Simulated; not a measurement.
Polarisabilities and homonuclear dispersion coefficients (atomic units). Code: a radial shooting solver on a logarithmic mesh with Libxc functionals. Model: scalar-relativistic Kohn-Sham, LDA (Slater exchange, Perdew-Wang correlation), spin-polarised, spherical densities, finite nucleus; open shells are filled with parallel spins first (spin-orbit coupling, left out, can overturn this in heavy ions); Fermi nuclear charge, rms radius of each element as measured or else 0.836 A^(1/3) + 0.57 fm. Response by self-consistent Sternheimer equations with the Hartree and adiabatic LDA kernel, the relativistic mass of each level held fixed and spin-orbit coupling left out. For heavy and open-shell atoms this level of theory can miss by tens of per cent. "Uncoupled" leaves out the induced potential. Quadrupole and octupole values are given only where no p, d or f shell is open.

species      configuration  alpha1 (bohr^3)  alpha1, uncoupled  alpha2 (bohr^5)  alpha3 (bohr^7)      C6      C8  recommended alpha1
Ga       [Ar] 3d10 4s2 4p1            59.53              79.67                -                -   486.3       -            50 +/- 3
Pm3+              [Xe] 4f4            6.665              12.27                -                -   38.97       -                   -
Eu+           [Xe] 4f7 6s1            71.49              107.9                -                -   616.5       -                   -
Mg2+                  [Ne]           0.5135             0.5822           0.6063            1.284  0.6234   3.754                   -
Ne+           [He] 2s2 2p5            1.408              1.661                -                -   2.476       -                   -
Ac+               [Rn] 7s2            95.85              167.3             2753            30820    1350  122400                   -

Recommended values: Schwerdtfeger and Nagle, table of static dipole polarisabilities (2023 update), measured or computed.

Run times: 6 timed runs behind this took 0.25 to 1.8 s of wall time each (median 1 s), on one thread (processor not recorded).
